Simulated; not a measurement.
Results of a calculation; reference values are marked as such.
Species: Fr XXXII. Configuration: [Kr] 4d10 4f10 (the NIST ground configuration).

Level of theory: scalar-relativistic Kohn-Sham, PBEsol, spin-polarised, spherical densities, finite nucleus; open shells are filled with parallel spins first (spin-orbit coupling, left out, can overturn this in heavy ions); Fermi nuclear charge, rms radius 5.6951 fm (a radial shooting solver on a logarithmic mesh with Libxc functionals).

Energy parts (Ry):
part                        energy
total                  -47542.5234
kinetic                 54805.2673
electron-nucleus      -115233.4380
Hartree                 13650.6889
exchange-correlation     -765.0416

Orbitals (lengths in bohr, moments of r in powers of bohr):
| orbital | occ. | eigenvalue (Ry) | <r^4> |
|---|---|---|---|
| 1s up | 1 | -7518.197 | 2.627e-07 |
| 1s down | 1 | -7518.198 | 2.627e-07 |
| 2s up | 1 | -1435.793 | 0.00003690 |
| 2s down | 1 | -1435.776 | 0.00003689 |
| 2p up | 3 | -1225.926 | 0.00003191 |
| 2p down | 3 | -1225.912 | 0.00003190 |
| 3s up | 1 | -408.7187 | 0.001300 |
| 3s down | 1 | -408.3585 | 0.001297 |
| 3p up | 3 | -349.4714 | 0.001488 |
| 3p down | 3 | -349.0980 | 0.001484 |
| 3d up | 5 | -293.6481 | 0.001138 |
| 3d down | 5 | -293.3585 | 0.001133 |
| 4s up | 1 | -150.1672 | 0.02475 |
| 4s down | 1 | -149.6407 | 0.02483 |
| 4p up | 3 | -130.1497 | 0.03214 |
| 4p down | 3 | -129.6536 | 0.03227 |
| 4d up | 5 | -108.7276 | 0.03768 |
| 4d down | 5 | -108.2376 | 0.03791 |
| 4f up | 7 | -86.05044 | 0.03655 |
| 4f down | 3 | -85.49889 | 0.03702 |

The highest occupied level is 4f down at -1163.3 eV. Summed over all electrons, <r^2> = 4.769 bohr^2, which gives a Langevin (diamagnetic) susceptibility term of -3.78 x 10^-6 cm^3/mol. Spin moment in Bohr magnetons: 4. The spin density at the nucleus is -50.10 e/bohr^3 (1s 0.12, 2s -11.19, 3s -90.27, 4s 51.24). The electron density at the nucleus is 4.446e+06 e/bohr^3 (large components only). The density falls to 0.001 e/bohr^3 at r = 1.15 bohr. For comparison, the ionisation energy in NIST's Atomic Spectra Database is 1180 eV (theoretical). In exact Kohn-Sham theory the highest level is minus the ionisation energy, but local and semilocal functionals leave it too shallow, through self-interaction and a potential that decays too fast; potentials with the right tail come closer.

Timing: the calculation behind this took 0.22 s of wall time on one thread (processor not recorded).
